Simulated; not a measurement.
Candidate structures and what became of them. BaH2. Multiplicity 1 throughout.

Level of theory: CCSD(T)/def2-TZVP with def2 ECPs, restricted, no frozen orbitals as run.

|  | start | first stationary point | final structure | point group | ΔE (kcal/mol) |
|---|---|---|---|---|---|
| A | bent 90 | minimum | same bonds, bent, 116° | C2v | 0.0 |
| B | bent 120 | minimum | same bonds, bent, 116° | C2v | 0.0 |
| C | linear | saddle of order 2 (D∞h; linear; against the end: Ba–H 2.40 against 2.28 Å; sorted bond angles differing by up to 64°) | same bonds, bent, 116° | C2v | 0.0 |
| D | bent 150 | minimum | same bonds, bent, 116° | C2v | 0.0 |

A symmetric start tends to keep its symmetry and may stop on a saddle point; such points were followed down their imaginary modes. ΔE is the electronic energy of the final structure above the lowest one found. Bonds are judged by distance (1.2 times the sum of covalent radii, 1.32 for bridging hydrogen, 1.5 where pieces are held stiffly; atoms across a flat four-ring of two O, N, S or halogen bridges, and doubly bridged s-block atoms, are not joined). An optimiser finds the nearest stationary point, so a lower structure may exist.
Frozen orbitals beyond the core potentials: 0.
